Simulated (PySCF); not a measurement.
# ORD: `C#C[C@@H]1[SiH2]N[SiH2][C@H]1F`, C4H8FNSi2

Molfile (atoms numbered from 1):
```
C4H8FNSi2
     RDKit          3D

 16 16  0  0  0  0  0  0  0  0999 V2000
    2.6911    0.0133    0.9843 C   0  0  0  0  0  0  0  0  0  0  0  0
    1.8120    0.1471    0.1818 C   0  0  0  0  0  0  0  0  0  0  0  0
    0.7423    0.2831   -0.7749 C   0  0  2  0  0  0  0  0  0  0  0  0
   -0.5055    1.6195   -0.1947 Si  0  0  0  0  0  4  0  0  0  0  0  0
   -1.4882    0.5413    0.7481 N   0  0  0  0  0  0  0  0  0  0  0  0
   -1.2971   -1.1668    0.5399 Si  0  0  0  0  0  4  0  0  0  0  0  0
   -0.0158   -1.0446   -0.8805 C   0  0  1  0  0  0  0  0  0  0  0  0
   -0.7117   -1.0556   -2.0898 F   0  0  0  0  0  0  0  0  0  0  0  0
    3.4714   -0.0919    1.6772 H   0  0  0  0  0  0  0  0  0  0  0  0
    1.1780    0.5209   -1.7506 H   0  0  0  0  0  0  0  0  0  0  0  0
    0.1108    2.6305    0.6621 H   0  0  0  0  0  0  0  0  0  0  0  0
   -1.2383    2.2013   -1.3225 H   0  0  0  0  0  0  0  0  0  0  0  0
   -2.1926    0.9047    1.3652 H   0  0  0  0  0  0  0  0  0  0  0  0
   -0.7256   -1.8015    1.7287 H   0  0  0  0  0  0  0  0  0  0  0  0
   -2.5209   -1.8058    0.0624 H   0  0  0  0  0  0  0  0  0  0  0  0
    0.6824   -1.8866   -0.9481 H   0  0  0  0  0  0  0  0  0  0  0  0
  1  2  3  0
  2  3  1  0
  3  4  1  0
  4  5  1  0
  5  6  1  0
  6  7  1  0
  7  8  1  0
  7  3  1  0
  1  9  1  0
  3 10  1  6
  4 11  1  0
  4 12  1  0
  5 13  1  0
  6 14  1  0
  6 15  1  0
  7 16  1  6
M  END
```

Level of theory: PySCF 2.14.0, TDDFT BHandHLYP/aug-cc-pVDZ circular dichroism and optical rotation, one conformer, gas phase. Geometry: GFN2-xTB.

The molecule is flexible and this is one conformer; a measurement averages over conformers.

Stereocentres: C3 S, C7 R.

(1) Give the optical rotatory dispersion at 633, 589.3, 546, 436, 405, 365, 355 nm.

(2) And for the mirror image at 589.3 nm?

(3) What is the molar rotation [Φ] = [α]·M/100 of the geometry above at 589.3 nm?

## Answers

(1) [α] in deg dm⁻¹ (g/mL)⁻¹:
| λ (nm) | origin-invariant length gauge | modified velocity gauge | length gauge (centre of mass) | isotropic polarisability (au) |
| --- | --- | --- | --- | --- |
| 633 | -43.0 | -34.6 | -43.3 | 100.8 |
| 589.3 | -50.5 | -40.6 | -50.8 | 101.3 |
| 546 | -60.0 | -48.4 | -60.4 | 101.8 |
| 436 | -102.5 | -83.2 | -103.1 | 103.9 |
| 405 | -123.3 | -100.4 | -124.0 | 104.9 |
| 365 | -161.7 | -132.4 | -162.7 | 106.7 |
| 355 | -174.3 | -142.9 | -175.4 | 107.2 |

(2) +50.5 deg dm⁻¹ (g/mL)⁻¹ (origin-invariant length gauge): the same size and the opposite sign.

(3) With M = 145.28 g/mol, -73.4 deg cm² dmol⁻¹ (origin-invariant length gauge).

The first excitation lies at 6.23 eV (199 nm) with R = +11.0 × 10⁻⁴⁰ esu² cm² (velocity form).

Run time: the PySCF run behind this (16 atoms in its input) needed 3.4 min of wall time on one thread of Arm Neoverse N1, with a peak memory of 1.1 GiB. The host was shared with other jobs, which can slow a run.
